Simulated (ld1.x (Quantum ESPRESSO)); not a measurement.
## Logarithmic derivatives: Cu (Z = 29), PAW

ld1.x (Quantum ESPRESSO) 7.5 input, shortened:

```
&input
   title='Cu', zed=29., rel=1, dft='PZ', iswitch=3,
   config='[Ar] 3d10 4s0.5 4p0.5'
 /
 &inputp
   pseudotype=3, lpaw=.true., tm=.true., lloc=-1, rcloc=0.90,
   nlcc=.true., rcore=0.90,
   which_augfun='BG', rmatch_augfun=0.85
 /
6
3S  1  0   2.00   0.00  1.25  1.35  0.0
4S  2  0   0.50   0.00  1.25  1.35  0.0
3P  2  1   6.00   0.00  1.05  1.10  0.0
4P  3  1   0.50   0.00  1.05  1.10  0.0
3D  3  2  10.00   0.00  1.15  1.25  0.0
3D  3  2   0.00   0.05  1.15  1.25  0.0
 &test
   configts(1)='3s2 3p6 3d10 4s0.5 4p0.5'
 /
```

The phase is arctan(r·u′/u) with u = r·R(r), unwrapped; energies in Ry, scanned from -10 to 5 Ry. A pole is an energy at which the radial function vanishes at the test radius. The pseudo phase is shifted by a multiple of π to meet the all-electron one at the reference energy, and phase errors are pseudo minus all-electron; the curves can meet again beyond the range given. Levels narrower than the energy grid can be missing from the lists of poles.

```
channel  radius (bohr)  reference energy (Ry)  poles, all-electron  poles, pseudo  unbroken range about the reference energy with phases within 0.05 rad  phase error 1 Ry above the reference energy (rad)
      s           1.49                  -0.42                -8.12          -8.12                                                        the whole range                                             -0.000
      p           1.49                  -0.10                -4.86          -4.86                                                        the whole range                                             -0.000
      d           1.49                  -0.47                 0.55           0.55                                                        the whole range                                             -0.000
```

The ghost test of this file was not conclusive. Its overlap operator is not positive definite in a basis up to 400 Ry (lowest eigenvalue s -0.04, p -0.46), so the file is unfit for use: the generalised eigenproblem breaks down once the basis is large enough, and its test numbers describe a broken file.

Phases in the d channel:

| E (Ry) | all-electron | pseudo |
| --- | --- | --- |
| -10.00 | 1.363 | 1.362 |
| -9.52 | 1.357 | 1.357 |
| -9.04 | 1.352 | 1.352 |
| -8.56 | 1.346 | 1.346 |
| -8.08 | 1.339 | 1.339 |
| -7.60 | 1.332 | 1.332 |
| -7.12 | 1.324 | 1.323 |
| -6.64 | 1.315 | 1.315 |
| -6.16 | 1.304 | 1.304 |
| -5.68 | 1.293 | 1.292 |
| -5.20 | 1.279 | 1.279 |
| -4.72 | 1.263 | 1.263 |
| -4.24 | 1.243 | 1.243 |
| -3.76 | 1.219 | 1.219 |
| -3.28 | 1.187 | 1.187 |
| -2.80 | 1.143 | 1.143 |
| -2.32 | 1.077 | 1.077 |
| -1.84 | 0.963 | 0.962 |
| -1.36 | 0.716 | 0.715 |
| -0.88 | 0.017 | 0.017 |
| -0.40 | -0.998 | -0.998 |
| 0.08 | -1.406 | -1.406 |
| 0.56 | -1.573 | -1.573 |
| 1.04 | -1.667 | -1.667 |
| 1.52 | -1.733 | -1.733 |
| 2.00 | -1.787 | -1.787 |
| 2.48 | -1.837 | -1.837 |
| 2.96 | -1.887 | -1.888 |
| 3.44 | -1.943 | -1.944 |
| 3.92 | -2.008 | -2.009 |
| 4.40 | -2.089 | -2.091 |
| 4.88 | -2.196 | -2.200 |

The calculation behind this took 6.9 s (wall time) on one thread (processor not recorded).
